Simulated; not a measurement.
The nobelium ion No31+, 71 electrons, occupied as [Xe] 4f14 5d3. Calculated with a radial shooting solver on a logarithmic mesh with Libxc functionals: Dirac Kohn-Sham, PBE, spin-unpolarised, spherical densities, point nucleus; open shells are shared between the two j in proportion to 2j + 1.

Normalised radial functions P(r) = r R(r) (large component), r in bohr:

| r | 4f7/2 | 5s1/2 | 5p1/2 |
|---|---|---|---|
| 0.0007295 | 0.0000 | 0.1950 | 0.0435 |
| 0.0008358 | 0.0000 | 0.2104 | 0.0483 |
| 0.0009499 | 0.0000 | 0.2254 | 0.0534 |
| 0.001088 | 0.0000 | 0.2421 | 0.0595 |
| 0.001237 | 0.0000 | 0.2581 | 0.0661 |
| 0.001417 | 0.0000 | 0.2753 | 0.0739 |
| 0.001611 | 0.0000 | 0.2915 | 0.0822 |
| 0.001831 | 0.0000 | 0.3073 | 0.0917 |
| 0.002097 | 0.0000 | 0.3233 | 0.1031 |
| 0.002384 | 0.0000 | 0.3371 | 0.1153 |
| 0.002731 | 0.0000 | 0.3497 | 0.1301 |
| 0.003104 | 0.0000 | 0.3588 | 0.1458 |
| 0.003556 | 0.0000 | 0.3648 | 0.1649 |
| 0.004042 | 0.0000 | 0.3657 | 0.1851 |
| 0.00463 | 0.0000 | 0.3606 | 0.2093 |
| 0.005263 | 0.0001 | 0.3487 | 0.2348 |
| 0.005981 | 0.0001 | 0.3287 | 0.2629 |
| 0.006853 | 0.0002 | 0.2971 | 0.2957 |
| 0.007788 | 0.0002 | 0.2563 | 0.3291 |
| 0.008923 | 0.0004 | 0.2003 | 0.3665 |
| 0.01014 | 0.0006 | 0.1350 | 0.4028 |
| 0.01162 | 0.0011 | 0.0527 | 0.4409 |
| 0.01321 | 0.0017 | -0.0359 | 0.4744 |
| 0.01513 | 0.0028 | -0.1388 | 0.5043 |
| 0.0172 | 0.0044 | -0.2396 | 0.5236 |
| 0.01954 | 0.0068 | -0.3380 | 0.5300 |
| 0.02239 | 0.0109 | -0.4311 | 0.5173 |
| 0.02545 | 0.0168 | -0.4974 | 0.4816 |
| 0.02916 | 0.0264 | -0.5327 | 0.4128 |
| 0.03314 | 0.0399 | -0.5211 | 0.3151 |
| 0.03796 | 0.0612 | -0.4508 | 0.1750 |
| 0.04315 | 0.0903 | -0.3253 | 0.0119 |
| 0.04943 | 0.1344 | -0.1320 | -0.1848 |
| 0.05618 | 0.1924 | 0.0923 | -0.3757 |
| 0.06386 | 0.2706 | 0.3320 | -0.5491 |
| 0.07316 | 0.3807 | 0.5626 | -0.6824 |
| 0.08315 | 0.5136 | 0.7104 | -0.7275 |
| 0.09526 | 0.6881 | 0.7443 | -0.6604 |
| 0.1083 | 0.8823 | 0.6279 | -0.4748 |
| 0.124 | 1.1137 | 0.3420 | -0.1578 |
| 0.141 | 1.3428 | -0.0450 | 0.2142 |
| 0.1615 | 1.5781 | -0.4982 | 0.6128 |
| 0.1836 | 1.7683 | -0.8574 | 0.9025 |
| 0.2086 | 1.9034 | -1.0427 | 1.0240 |
| 0.239 | 1.9618 | -0.9630 | 0.9047 |
| 0.2717 | 1.9217 | -0.6091 | 0.5500 |
| 0.3113 | 1.7767 | -0.0038 | -0.0240 |
| 0.3538 | 1.5574 | 0.6514 | -0.6378 |
| 0.4053 | 1.2653 | 1.2650 | -1.2186 |
| 0.4606 | 0.9700 | 1.6280 | -1.5766 |
| 0.5278 | 0.6726 | 1.7135 | -1.6847 |
| 0.5998 | 0.4357 | 1.5328 | -1.5392 |
| 0.6817 | 0.2556 | 1.1899 | -1.2277 |
| 0.781 | 0.1281 | 0.7787 | -0.8323 |
| 0.8877 | 0.0585 | 0.4488 | -0.4990 |
| 1.017 | 0.0216 | 0.2101 | -0.2453 |
| 1.156 | 0.0071 | 0.0858 | -0.1057 |
| 1.324 | 0.0018 | 0.0267 | -0.0351 |
| 1.505 | 0.0004 | 0.0071 | -0.0100 |
| 1.724 | 0.0001 | 0.0013 | -0.0020 |
| 1.96 | 0.0000 | 0.0002 | -0.0003 |

4f7/2: eigenvalue -1495.8 eV, 0 radial nodes, <r> = 0.291 bohr, 90 % of the charge inside 0.443 bohr. 5s1/2: eigenvalue -1307.7 eV, 4 radial nodes at r = 0.0126, 0.0534, 0.139, 0.312 bohr, <r> = 0.520 bohr, 90 % of the charge inside 0.726 bohr. 5p1/2: eigenvalue -1219.7 eV, 3 radial nodes at r = 0.0435, 0.131, 0.310 bohr, <r> = 0.529 bohr, 90 % of the charge inside 0.743 bohr.

The run behind this needed 0.18 s (wall time) on one thread (processor not recorded).
